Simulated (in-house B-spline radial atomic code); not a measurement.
**Binding energies in Am6+**

NIST's tabulated ground configuration is [Rn] 5f3; each binding energy is the energy of the ion with one electron taken from that subshell, relaxed, less that of the parent. All numbers are computed (Dirac-Hartree-Fock, average of configuration; Fermi nucleus of rms radius 5.9048 fm) with a radial B-spline atomic code at the basis-set limit, not measured. Energies include first-order Breit, QED and recoil terms.

```csv
subshell,X-ray name,binding energy (eV),-ε (eV),relaxation (eV)
1s,K,125061,125990.7,105.2
2s,L1,23905.9,24084.2,61.9
2p1/2,L2,23043,23227.7,68.0
2p3/2,L3,18602.7,18728.7,61.2
3s,M1,6234.5,6293.5,34.1
3p1/2,M2,5843.7,5903.7,35.8
3d3/2,M4,4193.3,4238.3,35.9
3d5/2,M5,3988.7,4029.6,34.7
4s,N1,1721.7,1742.7,14.9
4p1/2,N2,1543.2,1564.0,15.1
4p3/2,N3,1265,1280.8,13.2
4d3/2,N4,981.6,996.5,13.5
4d5/2,N5,931,944.7,13.0
5s,O1,464.8,471.4,5.1
5p1/2,O2,391.3,397.4,4.9
5p3/2,O3,323.1,327.6,4.1
5d3/2,O4,211.4,215.0,3.5
5d5/2,O5,200.9,204.2,3.3
6s,P1,134.3,135.4,0.8
6p1/2,P2,108.1,109.1,0.8
6p3/2,P3,93.42,94.02,0.53
5f,-,84.95,86.57,1.81
```

Relaxation = -ε minus the binding energy without Breit, QED and recoil terms.

Emission lines follow as differences of binding energies, with λ = 12398.42 eV·Å / E:

```json
{"line": "K-L3", "holes": "1s → 2p3/2", "energy (eV)": "106458.1", "wavelength (Å)": "0.11646"}
{"line": "K-L2", "holes": "1s → 2p1/2", "energy (eV)": "102017.8", "wavelength (Å)": "0.12153"}
{"line": "L3-M5", "holes": "2p3/2 → 3d5/2", "energy (eV)": "14614.0", "wavelength (Å)": "0.84839"}
{"line": "L2-M4", "holes": "2p1/2 → 3d3/2", "energy (eV)": "18849.7", "wavelength (Å)": "0.65775"}
{"line": "L3-M1", "holes": "2p3/2 → 3s", "energy (eV)": "12368.2", "wavelength (Å)": "1.0024"}
{"line": "L2-N4", "holes": "2p1/2 → 4d3/2", "energy (eV)": "22061.4", "wavelength (Å)": "0.562"}
```

Question: What screening constant σ does Moseley's law, E = (3/4)·13.6057 eV·(Z - σ)², need for K-L3?

Answer: σ = -7.14.

Moseley's non-relativistic formula needs a falling, then negative, screening constant for heavy elements, because relativity binds the 1s electron more strongly than the formula allows.

Question: What does it cost to remove both a 5f and a 6p1/2 electron?

Answer: 209.62 eV, which is 16.6 eV more than the two single binding energies together.

Question: What does it cost to remove both a 2p1/2 and a 4d5/2 electron?

Answer: 24033 eV, which is 58.68 eV more than the two single binding energies together.

Question: What does it cost to remove both a 3d5/2 and a 6s electron?

Answer: 4142.4 eV, which is 19.45 eV more than the two single binding energies together.

Cost: 39 timed runs behind this took 1 to 2.8 s of wall time each (median 1.1 s), on one thread (processor not recorded).
